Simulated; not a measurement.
Someone meant to run BLYP/def2-SVP on C4H3O (SMILES [c-]1ccoc1), charge -1, singlet, geometry from GFN2-xTB (a gas-phase anion, which may not be bound at this level).

Here is a job for the program.
Input:
```yaml
crystal:
  periodic: [false, false, false]
  atoms:
    - {symbol: O, position_ang: [0.00331424, -0.00072523, 1.15085558]}
    - {symbol: C, position_ang: [-0.00480857, 1.10916172, 0.26448605]}
    - {symbol: C, position_ang: [0.00618756, -1.05863609, 0.30308132]}
    - {symbol: C, position_ang: [-0.00715679, 0.81484723, -1.06555540]}
    - {symbol: C, position_ang: [0.00039392, -0.64547339, -0.98975849]}
    - {symbol: H, position_ang: [-0.00807905, 2.06158188, 0.79005941]}
    - {symbol: H, position_ang: [0.01244746, -2.04160206, 0.76339482]}
    - {symbol: H, position_ang: [0.00142101, -1.33357490, -1.83381975]}
basis:
  gaussian:
  orbitals: def2-SVP
hamiltonian:
  xc: blyp
total_charge: -1
```

Output, abridged:

```
Error: YAML parse error: error: line 13 column 11: `gaussian:` is empty; name the basis at `orbitals`, or remove the key
  --> <input>:13:11
   |
11 |     - {symbol: H, position_ang: [0.00142101, -1.33357490, -1.83381975]}
12 | basis:
13 |   gaussian:
   |           ^ `gaussian:` is empty; name the basis at `orbitals`, or remove the key
14 |   orbitals: def2-SVP
15 | hamiltonian:
   |
```

Question: Diagnose this run.

Answer: The block under gaussian lost its indent. The program stops before any SCF cycle: `Error: YAML parse error: error: line 13 column 11: 'gaussian:' is empty; name the basis at 'orbitals', or remove the key`. Mend: indent orbitals under gaussian.
Input:
```diff
   gaussian:
-  orbitals: def2-SVP
+    orbitals: def2-SVP
 hamiltonian:
```
The mended run converges to -229.11490 Eh.
